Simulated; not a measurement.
Results at the PBE0-D4/def2-TZVP geometry: HOMO energy (PBE/def2-TZVPP) -6.40 eV; size of the dipole moment (ωB97M-V/def2-TZVPP) 1.17 D; HOMO–LUMO gap (PBE0/def2-TZVPP) 7.18 eV.

Each molecule was computed in one conformer, which needn't be the lowest.

Task: Which molecule gave them?
A. `F/C=C(\[SiH3])CF`
B. `C[SiH2]C(O)O`
C. `[CH3][Al]1[CH2][CH2]1`
D. `CCBNC`

Result: A. The others give `CCBNC`: -6.28, 1.47, 8.38; `[CH3][Al]1[CH2][CH2]1`: -4.49, 1.88, 4.91; `C[SiH2]C(O)O`: -6.17, 0.60, 8.37.

Wall time of a run on species here: PBE0-D4/def2-TZVP vibrational analysis, 3.5 min. It ran on 2 threads of Arm Neoverse V1. Shared host; development build.
